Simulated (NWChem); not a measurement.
```csv
,SMILES,formula,geometry optimised at
A,[OH][Sr][Cl],SrHOCl,PBE0/def2-SVP
B,[GeH3][Te][SeH],GeH4TeSe,PBE0/def2-SVP
C,N[SiH](N)N,SiN3H7,PBE0/def2-SVP
D,[F][AlH][CH]=C,C2H4AlF,PBE-D3(BJ)/def2-SVP
```

Q: Rank by dipole moment, lowest first, as NWChem gives it at Hartree-Fock/def2-TZVPP; def2 core potentials past Kr. Flexible species stand in one conformer each, which need not be the lowest.

A: C (1.08 D), B (1.36 D), D (2.27 D), A (5.29 D)
